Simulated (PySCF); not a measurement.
Species: C₄H₃NO₂S.
Cartesian coordinates in Å at the PBE0-D3(BJ)/def2-TZVP level; atoms count from 1:
```
atom  x, y, z in Å
O1     2.4307    1.4684   -0.7946
N2     2.0054    0.3471   -0.5911
O3     2.6432   -0.6794   -0.6930
C4     0.6344    0.2356   -0.1973
C5    -0.0364   -0.9198    0.0854
C6    -1.3736   -0.6541    0.4376
C7    -1.6626    0.6844    0.4076
S8    -0.3290    1.6375   -0.0428
H9     0.4290   -1.8935    0.0350
H10   -2.0945   -1.4150    0.7024
H11   -2.6064    1.1590    0.6322
```

Computed with PySCF at wB97X-D/pcSseg-2, non-relativistic, on one gas-phase PBE0-D3(BJ)/def2-TZVP geometry that isn't relaxed in the solvent. The solvent is an IEF-PCM continuum (cavity from Bondi-type radii × 1.2). Specific hydrogen bonds and non-electrostatic terms are outside this model.

Gas phase at wB97X-D/pcSseg-2: HOMO -9.68 eV, LUMO -1.02 eV, dipole 4.93 D.

Question: What does the continuum do to the energy, the frontier levels and the dipole at wB97X-D/pcSseg-2 in chloroform?

Answer: 
```
   solvent      ε  E(solvent) − E(gas) (kcal/mol)  polarisation term (kcal/mol)  distortion of the solute (kcal/mol)  HOMO (eV)  LUMO (eV)  dipole (D)
chloroform  4.711                           -4.71                         -5.43                                 0.72      -9.46      -1.02        6.06
```

The polarisation term is half the interaction of the solute with the surface charges that it induces; the rest is the cost of distorting the solute's density. The sum is the electrostatic part of solvation alone.

Question: Which radius a makes the point-dipole formula ΔE = −[(ε − 1)/(2ε + 1)]·μ²/a³ give the value in chloroform, with the gas-phase dipole?

Answer: μ = 1.939 au and |ΔE| = 0.00750 Eh give a = 2.98 Å; the farthest nucleus lies 2.95 Å from the centroid of the nuclei. The formula assumes a rigid point dipole at the centre of a sphere.

Question: Give the dipole vector in the frame of the coordinates (D, pointing from negative to positive charge), gas and chloroform.

Answer: Gas (-4.68, -0.74, 1.37), solvent (-5.74, -0.96, 1.69). Its length changes by +23 % and its direction by less than 1°.

Note: wB97X-D ran without an empirical dispersion term, which enters the total energy and its gradient alone.

Time and hardware: of two timed runs behind this (wB97X-D/pcSseg-2 NMR shielding; inputs of 11 atoms), the shorter took 60 s of wall time and the longer 61 s, on one thread of Arm Neoverse V2. The hosts were shared, so the times are rough.
